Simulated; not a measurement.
Reaction (isomerisation): `[CH3][SnH2][NH][SiH3]` → `[NH2][SnH2][CH2][SiH3]`

Program: an electronic-structure code. Geometries: PBE0-D4/def2-TZVP. ΔE: electronic, gas phase. CCSD(T)/CBS is the MP2 limit (def2-TZVPP, def2-QZVPP) plus CCSD(T) − MP2 in def2-TZVPP, frozen cores. Functionals use def2-TZVPP. B3LYP here is the variant with VWN-RPA as its local correlation; programs differ in this. def2 core potentials past Kr. For Sn outer-core shells are correlated without core-valence functions, which leaves a few kJ/mol of doubt a bond. Each species was taken in one conformer, which may not be the lowest.

`[CH3][SnH2][NH][SiH3]`:

Cartesian coordinates in Å:
```
C 1.933 -0.652 -0.618
Sn 0.222 0.423 -1.297
N -0.852 0.956 0.344
Si -1.537 -0.103 1.498
H 2.538 -0.009 0.021
H 1.608 -1.521 -0.045
H 2.534 -0.989 -1.463
H 0.615 1.899 -2.064
H -0.759 -0.550 -2.311
H -1.099 1.933 0.386
H -1.020 -1.465 1.183
H -1.154 0.235 2.899
H -3.028 -0.157 1.466
```

`[NH2][SnH2][CH2][SiH3]`:

Z-matrix (Å, degrees):
```
Sn
C 1 2.160
N 1 2.032 2 112.7
H 1 1.707 2 110.1 3 117.7
H 1 1.707 2 110.0 3 -117.6
Si 2 1.863 1 112.6 3 2.1
H 2 1.093 1 107.9 3 124.0
H 2 1.093 1 108.1 3 -119.8
H 3 1.012 1 113.8 2 -61.5
H 3 1.012 1 113.8 2 61.9
H 6 1.490 2 112.0 1 179.2
H 6 1.489 2 110.5 1 -60.5
H 6 1.489 2 110.5 1 58.9
```

Q: Is it downhill or uphill in electronic energy at CCSD(T)/CBS, and by how much? (An estimate is asked.)

A: The calculation gave: Uphill: ΔE = +55.8 kJ/mol.

Q: What do these levels give: r2SCAN-D4, B3LYP-D4, B2PLYP, PBE, r2SCAN, B3LYP, SCS-MP2/def2-TZVPP, CCSD/def2-TZVPP, MP2/def2-QZVPP, SCS-MP2/def2-QZVPP, HF/CBS(def2), MP2/CBS(def2)? (An estimate is asked.)

A: the program gave: r2SCAN-D4 52.4, B3LYP-D4 56.6, B2PLYP 58.0, PBE 46.3, r2SCAN 52.5, B3LYP 57.9, SCS-MP2/def2-TZVPP 58.9, CCSD/def2-TZVPP 57.1, MP2/def2-QZVPP 57.2, SCS-MP2/def2-QZVPP 60.0, HF/CBS(def2) 71.5, MP2/CBS(def2) 57.3 kJ/mol.

Largest T1 diagnostic among the species: 0.012.

From PBE to PBE0 (25 % exact exchange), in def2-TZVPP and without D4, ΔE moves by +4.1 kJ/mol. In def2-TZVPP, CCSD(T) changes the Hartree–Fock value by −15.4 kJ/mol (the triples alone add −2.5 kJ/mol) and MP2 changes it by −13.8 kJ/mol.

Wall times of runs on species here (13 atoms): PBE0-D4/def2-TZVPP single point (2 runs), 4.1 to 4.2 s each; B3LYP-D4/def2-TZVPP single point (2 runs), 6.5 to 7 s each; r2SCAN-D4/def2-TZVPP single point (2 runs), 6.5 to 7 s each; PBE0-D4/def2-TZVP relaxation (2 runs), 98 s to 3.1 min each; PBE0-D4/def2-TZVP vibrational analysis, 3.5 min; CCSD(T)/def2-TZVPP single point (2 runs), 5.6 to 6 min each. They ran on 4 threads of Arm Neoverse V1 or Arm Neoverse V2. The hosts were shared, so the times are rough. The program was a development build.
